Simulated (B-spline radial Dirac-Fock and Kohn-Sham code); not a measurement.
Method: ΔSCF Dirac-Fock with Breit, self-energy and vacuum polarisation, finite nucleus, configuration average. Computed with an atomic code on a B-spline grid. Free atoms and ions in their tabulated ground configurations, energies from the vacuum level.

Task: Order these levels by binding energy, lowest first.
A. Og 5s
B. Fm²⁺ 4d5/2
C. Ni⁶⁺ 2p3/2
D. La²⁺ 3d3/2
E. U⁶⁺ 4f7/2
F. Sn⁵⁺ 3s

Result: E (467.3 eV), D (876.9 eV), F (963.5 eV), C (1003.1 eV), B (1024.4 eV), A (1066.8 eV).
